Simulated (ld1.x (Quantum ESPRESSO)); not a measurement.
**Scattering properties, TM potential for copper (Cu)**

copper, norm-conserving Troullier–Martins (Kleinman–Bylander form), made with ld1.x (Quantum ESPRESSO) 7.5 (LDA (PZ), scalar-relativistic). Core [Ar], reference 3d10 4s0.75 4p0 (charge +0.25). Waves: 4s (bound): rc 2.05 bohr; 4p (bound, empty): rc 2.15 bohr; 3d (bound): rc 1.05 bohr. Local part: the d channel. Core correction: none.

The phase is arctan(r·u′/u) with u = r·R(r), unwrapped; energies in Ry, scanned from -3 to 5 Ry. A pole is an energy at which the radial function vanishes at the test radius. The pseudo phase is shifted by a multiple of π to meet the all-electron one at the reference energy, and phase errors are pseudo minus all-electron; the curves can meet again beyond the range given. Levels narrower than the energy grid can be missing from the lists of poles.

| channel | radius (bohr) | reference energy (Ry) | poles, all-electron | poles, pseudo | unbroken range about the reference energy with phases within 0.05 rad | phase error 1 Ry above the reference energy (rad) |
| --- | --- | --- | --- | --- | --- | --- |
| s | 2.34 | -0.48 | 1.88 | 1.57, 4.14 | below 1.8 | -0.012 |
| p | 2.34 | -0.16 | 3.08 | 2.73 | below 3.4 | -0.019 |
| d | 2.34 | -0.54 | -0.38 | -0.38 | below 1.9 | +0.002 |

Note: ghost states, extra bound levels that the all-electron valence spectrum of the same l lacks: s at -426.0 eV, p at -179.2 eV. A true bound ghost makes a file unfit for plane-wave use.

Phases in the p channel:

```
E (Ry)  all-electron  pseudo
 -3.00         1.304   1.301
 -2.52         1.276   1.272
 -2.04         1.237   1.234
 -1.56         1.181   1.179
 -1.08         1.093   1.091
 -0.60         0.933   0.932
 -0.12         0.582   0.582
  0.36        -0.195  -0.203
  0.84        -0.922  -0.941
  1.32        -1.241  -1.262
  1.80        -1.392  -1.415
  2.28        -1.480  -1.507
  2.76        -1.540  -1.574
  3.24        -1.586  -1.631
  3.72        -1.625  -1.689
  4.20        -1.663  -1.761
  4.68        -1.702  -1.871
```

The calculation behind this took 1.6 s (wall time) on one thread (processor not recorded).
